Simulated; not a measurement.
Results of a calculation; reference values are marked as such.
Isoelectronic series with 28 electrons, each ion in its NIST ground configuration. Code: a radial shooting solver on a logarithmic mesh with Libxc functionals. Model: Dirac Kohn-Sham, PBE, spin-unpolarised, spherical densities, finite nucleus; open shells fill j = l - 1/2 first; Fermi nuclear charge, rms radius of each element as measured or else 0.836 A^(1/3) + 0.57 fm. Total energies (hartree) and mean radii <r> (bohr) (* marks an orbital that is empty in some or all of the ions):

\begin{tabular}{lrrrrrr}
ion & configuration & E (hartree) & 4s1/2* & 3d5/2 & 3d3/2 & 3p3/2 \\ \hline
Ni & [Ar] 3d8 4s2 & -1520.58007 & 2.808 & 1.015 & 1.007 & 0.7819 \\
As5+ & [Ar] 3d10 & -2254.70485 & 1.610 & 0.6624 & 0.6584 & 0.6182 \\
Sr10+ & [Ar] 3d10 & -3148.92093 & 1.149 & 0.4865 & 0.4832 & 0.4963 \\
Tc15+ & [Ar] 3d10 & -4205.38349 & 0.9037 & 0.3893 & 0.3862 & 0.4131 \\
Cd20+ & [Ar] 3d10 & -5427.69171 & 0.7472 & 0.3259 & 0.3227 & 0.3534 \\
I25+ & [Ar] 3d10 & -6820.40553 & 0.6369 & 0.2807 & 0.2774 & 0.3085 \\
Ce30+ & [Ar] 3d10 & -8389.0531 & 0.5545 & 0.2468 & 0.2433 & 0.2735 \\
Eu35+ & [Ar] 3d10 & -10140.2291 & 0.4901 & 0.2202 & 0.2165 & 0.2455 \\
Er40+ & [Ar] 3d10 & -12081.8755 & 0.4383 & 0.1988 & 0.1949 & 0.2225 \\
Ta45+ & [Ar] 3d10 & -14223.4576 & 0.3955 & 0.1813 & 0.1771 & 0.2032 \\
Pt50+ & [Ar] 3d10 & -16576.3534 & 0.3595 & 0.1665 & 0.1622 & 0.1869 \\
Bi55+ & [Ar] 3d10 & -19154.2736 & 0.3286 & 0.1540 & 0.1494 & 0.1728 \\
Ra60+ & [Ar] 3d10 & -21973.6758 & 0.3017 & 0.1432 & 0.1384 & 0.1606 \\
Np65+ & [Ar] 3d10 & -25056.0218 & 0.2780 & 0.1337 & 0.1287 & 0.1499 \\
Cf70+ & [Ar] 3d10 & -28426.3424 & 0.2568 & 0.1255 & 0.1202 & 0.1404 \\
Lr75+ & [Ar] 3d10 & -32117.4551 & 0.2378 & 0.1181 & 0.1126 & 0.1319 \\
Hs80+ & [Ar] 3d10 & -36172.9915 & 0.2204 & 0.1116 & 0.1058 & 0.1242 \\
\end{tabular}

Time and hardware: 17 timed runs behind this took 0.07 to 3.6 s of wall time each (median 0.07 s), on one thread of AMD EPYC 7R43. The hosts were shared, so the times are rough.
